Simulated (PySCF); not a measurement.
Species: `C[C@@]1(F)C(C(C)C)=CC=C1`. The columns A, B, C and D hold Mulliken, IAO, Hirshfeld and ESP-fitted charges (e) of one PBE0/pcSseg-1 density (PySCF), in a shuffled order. Coordinates in Å (GFN2-xTB); the density's dipole moment is (-0.21, -1.52, -0.65) D.

```tsv
atom	x	y	z	A	B	C	D
C1	2.155	0.904	0.297	-0.545	-0.192	-0.412	-0.119
C2	1.252	-0.335	0.226	+0.431	-0.280	-0.099	-0.018
C3	1.890	-1.413	-0.648	-0.559	-0.196	-0.414	-0.118
C4	-0.096	0.068	-0.277	-0.228	-0.174	-0.006	+0.006
C5	-0.570	0.082	-1.530	-0.161	-0.056	-0.182	-0.058
C6	-1.913	0.643	-1.553	-0.098	-0.032	-0.147	-0.049
C7	-2.281	0.982	-0.316	-0.459	-0.071	-0.185	-0.067
C8	-1.195	0.573	0.647	+0.742	+0.114	+0.305	+0.104
C9	-1.698	-0.532	1.578	-0.728	-0.197	-0.424	-0.126
F10	-0.773	1.632	1.440	-0.300	-0.324	-0.324	-0.106
H11	1.707	1.668	0.926	+0.140	+0.131	+0.153	+0.034
H12	2.300	1.317	-0.699	+0.141	+0.105	+0.138	+0.036
H13	3.126	0.637	0.709	+0.131	+0.108	+0.135	+0.039
H14	1.139	-0.728	1.243	-0.003	+0.116	+0.130	+0.038
H15	2.112	-1.021	-1.637	+0.146	+0.110	+0.134	+0.039
H16	1.224	-2.266	-0.753	+0.119	+0.116	+0.141	+0.036
H17	2.822	-1.752	-0.200	+0.145	+0.113	+0.140	+0.041
H18	-0.059	-0.250	-2.415	+0.150	+0.066	+0.150	+0.050
H19	-2.488	0.767	-2.453	+0.153	+0.082	+0.156	+0.054
H20	-3.198	1.431	0.013	+0.205	+0.083	+0.157	+0.051
H21	-2.022	-1.387	0.991	+0.200	+0.127	+0.157	+0.045
H22	-0.904	-0.836	2.256	+0.180	+0.126	+0.146	+0.043
H23	-2.533	-0.157	2.164	+0.197	+0.126	+0.151	+0.045
```

Question: Which column most likely holds the ESP-fitted charges?

Answer: A. Σ q r misses the density's dipole by 0.01 D (A), 0.69 D (D), 1.07 D (C), 1.62 D (B). Charges fitted to the outside potential are the only set here that is tied to the molecule's multipoles.

Question: And the Hirshfeld charges?

Answer: D. The mean sizes are 0.058 e (D), 0.132 e (B), 0.191 e (C), 0.268 e (A), and Hirshfeld charges are commonly the smallest of these schemes.

As computed, A = ESP-fitted, B = Mulliken, C = IAO, D = Hirshfeld. Hydrogens on carbon: ESP-fitted 0.00 to +0.21, Mulliken +0.07 to +0.13, IAO +0.13 to +0.16, Hirshfeld +0.03 to +0.05 e.

The Mulliken scheme counts on each atom the diagonal of the density matrix times the overlap matrix over that atom's basis functions. The Hirshfeld scheme divides the density at each point in proportion to the densities of the neutral, spherically averaged free atoms.

One conformer (not necessarily the lowest) at the GFN2-xTB geometry, without solvent, vibrations or thermal averaging.

The values belong to the conformer `[CH3:1][CH:2]([CH3:3])[C:4]1=[CH:5][CH:6]=[CH:7][C@:8]1([CH3:9])[F:10]`: C1–C2–C4–C5 93°.

Cost: the PBE0/pcSseg-1 NMR shielding run behind this (23 atoms in its input) took 51 s (wall time) on one thread of Arm Neoverse V2, with a peak memory of 1.1 GiB. The host was shared with other jobs.
